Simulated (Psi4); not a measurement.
**Vertical ionisation from total energies**

System: trimethylborane, B(CH$_{3}$)$_{3}$, singlet, geometry from GFN2-xTB. Level: MP2/3-21G in Psi4. Sums are taken with unrounded values, so a last digit can differ.

Total energies at one geometry, open shells unrestricted:

| state | E (Eh) |
|---|---|
| charge +0, multiplicity 1 | -143.08569 |
| charge +1, multiplicity 2 | -142.69695 |
| charge +0, multiplicity 3 | -142.84906 |

Question: Work out the vertical ionisation energy, the singlet-triplet gap.

Answer: IP = E(+1) - E(0) = 0.38874 Eh × 27.2114 eV/Eh = 10.58 eV. The triplet lies 0.23663 Eh = 6.44 eV above the singlet. All are values of this method in this basis, for the states on which the SCF converged; none is measured.
